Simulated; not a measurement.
Reactions of C2H10AlBSi (`C[BH][AlH][SiH2]C`).

Calculated with an electronic-structure code (gas phase, PBE0-D4/def2-TZVP geometries, no zero-point term in ΔE). CCSD(T)/CBS is the MP2 limit (def2-TZVPP, def2-QZVPP) plus CCSD(T) − MP2 in def2-TZVPP, frozen cores. This one scheme is used for every species, atoms too. DFT in def2-TZVPP. No spin–orbit coupling; open shells (•) take unrestricted orbitals. Spin–orbit coupling would lower the free atoms: a little for Al, B, C, Si. Bonds to Br, Zn are less sure, by a few kJ/mol each and by 10 to 20 or more in all where they break to atoms, as the def2 sets lack core-valence functions. Scalar relativity is left out up to krypton. One conformer a species, not always the lowest. Close contacts that the SMILES don't draw, and that count in the energies: Cl···Al 2.46 Å in `C[SiH2][AlH][CH2]Cl`.

```json
{"reaction": "`C[BH][AlH][SiH2]C` + `O[SiH3]` → `C[SiH2][AlH][O][SiH3]` + `BC`", "B2PLYP (kcal/mol)": "-48.5", "CCSD(T)/CBS(def2) (kcal/mol)": "-47.1"}
{"reaction": "`C[BH][AlH][SiH2]C` → Al• + B• + 2 C• + 10 H• + Si•", "B2PLYP (kcal/mol)": "1184.2", "CCSD(T)/CBS(def2) (kcal/mol)": "1196.0"}
{"reaction": "`C[BH][AlH][SiH2]C` + H₂O → `C[SiH2][AlH][OH]` + `BC`", "B2PLYP (kcal/mol)": "-43.7", "CCSD(T)/CBS(def2) (kcal/mol)": "-40.8"}
{"reaction": "`C[BH][AlH][SiH2]C` + `BNC` → `BN(C)[SiH2]C` + `C[BH][AlH2]`", "B2PLYP (kcal/mol)": "-8.6", "CCSD(T)/CBS(def2) (kcal/mol)": "-9.1"}
{"reaction": "`C[BH][AlH][SiH2]C` + H₂O → `C[BH][AlH][OH]` + `C[SiH3]`", "B2PLYP (kcal/mol)": "-36.0", "CCSD(T)/CBS(def2) (kcal/mol)": "-33.1"}
{"reaction": "`C[BH][AlH][SiH2]C` + H–F → `C[SiH2]F` + `C[BH][AlH2]`", "B2PLYP (kcal/mol)": "-34.5", "CCSD(T)/CBS(def2) (kcal/mol)": "-31.6"}
{"reaction": "`C[BH][AlH][SiH2]C` + `CC(C)CO` → `CBC(C)C` + `C[SiH2][AlH][CH2]O`", "B2PLYP (kcal/mol)": "-8.5", "CCSD(T)/CBS(def2) (kcal/mol)": "-7.7"}
{"reaction": "`C[BH][AlH][SiH2]C` + `[NH2][AlH2]` → `C[SiH2][NH][AlH2]` + `C[BH][AlH2]`", "B2PLYP (kcal/mol)": "-13.3", "CCSD(T)/CBS(def2) (kcal/mol)": "-12.9"}
{"reaction": "`C[BH][AlH][SiH2]C` + `FCBr` → `C[SiH2]C(F)Br` + `C[BH][AlH2]`", "B2PLYP (kcal/mol)": "3.4", "CCSD(T)/CBS(def2) (kcal/mol)": "2.9"}
{"reaction": "`C[BH][AlH][SiH2]C` + `Cl[CH2][ZnH]` → `C[BH][ZnH]` + `C[SiH2][AlH][CH2]Cl`", "B2PLYP (kcal/mol)": "-8.0", "CCSD(T)/CBS(def2) (kcal/mol)": "-8.2"}
```

Largest T1 diagnostic: 0.018, for Al•.

Wall times of runs on species here (2 to 16 atoms): PBE0-D4/def2-TZVPP single point (23 runs), 0.15 to 16 s each on 2 to 4 threads; CCSD(T)/def2-TZVPP single point (21 runs), 0.25 s to 22 min each on 2 to 4 threads, plus one NVIDIA H100 GPU for 3 of the runs; PBE0-D4/def2-TZVP relaxation (23 runs), 0.76 s to 2.4 min each on 2 to 4 threads, plus one NVIDIA H100 GPU for 2 of the runs; PBE0-D4/def2-TZVP vibrational analysis (17 runs), 0.8 s to 4.8 min each on 2 to 4 threads, plus one NVIDIA H100 GPU for one of the runs. They ran on various AMD EPYC, Arm Neoverse and Intel Xeon processors (where recorded). Some hosts and some GPUs were shared, so the times are rough. The program was a development build.
